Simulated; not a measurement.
## Abstraction of H: SiH(OH)3 + C2H2N → Si(OH)3 + C2H3N

Species: SiH(OH)3, singlet; C2H2N `[CH2]C#N`, doublet; Si(OH)3, doublet; C2H3N `CC#N`, singlet. A radical takes H: the energy is the difference in strength between the Si–H bond broken and the C–H bond made.

Shapes, held fixed at every level: PBE0-D4/def2-TZVP. Flexible molecules stand in one conformer, not always the lowest. Programs: an electronic-structure code. The zero-point and thermal change to 298 K, harmonic and unscaled (PBE0-D4/def2-TZVP), is +11.8 kJ/mol.

```
                level                    kind  ΔH(298 K) (kJ/mol) core time (sum over the molecules)
        HF/def2-TZVPP            Hartree–Fock               +41.6                                  –
     SPW92/def2-TZVPP                     LDA                -9.2                              7.3 s
    PBE-D4/def2-TZVPP                     GGA                -1.1                               14 s
 r2SCAN-D4/def2-TZVPP                meta-GGA               +14.3                               26 s
   PBE0-D4/def2-TZVPP           global hybrid                +4.7                               17 s
r2SCAN0-D4/def2-TZVPP           global hybrid               +16.2                               27 s
   wB97M-V/def2-TZVPP  range-separated hybrid               +13.1                               50 s
    B2PLYP/def2-TZVPP           double hybrid                +7.0                               27 s
```

B2PLYP/def2-TZVPP gives ΔH(298 K) = +7.0 kJ/mol; the levels span -9.2 to +41.6. They disagree on the sign: 6 of 8 are positive. The median of the levels is +10.1. No measured value is set beside it here. Spin contamination: C2H2N (⟨S²⟩ up to 0.93). Open shells run unrestricted. Core time is wall time times threads, on shared x86 and Arm servers, and rough.

Cost: 36 timed runs behind this (inputs of 5 to 8 atoms) took 0.25 s to 2.4 min of wall time each (median 3 s), on 2 to 4 threads of Intel Xeon Platinum 8488C (where recorded). Of these: PBE-D4/def2-TZVPP single point (4 runs), 0.45 to 2.8 s each; r2SCAN-D4/def2-TZVPP single point (4 runs), 0.85 to 5.5 s each; r2SCAN0-D4/def2-TZVPP single point (4 runs), 0.8 to 6 s each; PBE0-D4/def2-TZVP vibrational analysis (4 runs), 12 to 90 s each. The times give a sense of scale, and aren't a controlled comparison. Some hosts were shared with other jobs. The program was a development build.
